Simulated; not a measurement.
Results of a calculation; reference values are marked as such.
Q: Coulomb parameter of the 4f shell of the holmium ion Ho2+ in the model configuration [Xe] 4f9.5 6s1.5, as a second difference U = [E(n + 0.25) + E(n - 0.25) - 2 E(n)] / (0.25)^2 with all orbitals relaxed. "Bare": the charge of the atom changes with n. "Screened": the 6s shell takes up the change at fixed total charge, which measures U(4f,4f) + U(6s,6s) - 2 U(4f,6s). Level of theory: scalar-relativistic Kohn-Sham, PBE, spin-unpolarised, spherical densities, point nucleus (a radial shooting solver on a logarithmic mesh with Libxc functionals). Estimate both.

A: U(bare) = 18.995 eV, U(screened by 6s) = 8.350 eV, against the Slater integral F0(4f,4f) = 32.989 eV with frozen orbitals.

Cost: 5 timed runs behind this needed 0.2 to 0.21 s of wall time each (median 0.21 s), on one thread (processor not recorded).
